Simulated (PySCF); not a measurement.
```xyz
12

C      1.3516    -0.7187    -0.0512
C      0.1313    -0.2556    -0.8053
C     -0.3292     1.2017    -0.5996
Si    -1.5313    -0.0724    -0.0058
H      2.2645    -0.2807    -0.4696
H      1.4524    -1.8058    -0.0832
H      1.3033    -0.4255     1.0013
H      0.1149    -0.5670    -1.8477
H     -0.5496     1.7791    -1.4915
H      0.2292     1.7680     0.1406
H     -1.6495    -0.3092     1.4493
H     -2.7656    -0.3301    -0.7782
```

Charge 0, multiplicity 1.

Give the Mulliken and meta-Löwdin atomic charges from PBE0-D3(BJ)/def2-TZVP (PySCF).


| atom | Mulliken (e) | meta-Löwdin (e) |
|---|---|---|
| C1 | -0.37 | -0.33 |
| C2 | -0.15 | -0.28 |
| C3 | -0.34 | -0.45 |
| Si4 | 0.15 | 0.49 |
| H5 | 0.12 | 0.11 |
| H6 | 0.13 | 0.12 |
| H7 | 0.12 | 0.11 |
| H8 | 0.11 | 0.12 |
| H9 | 0.13 | 0.13 |
| H10 | 0.13 | 0.13 |
| H11 | -0.01 | -0.08 |
| H12 | -0.01 | -0.07 |
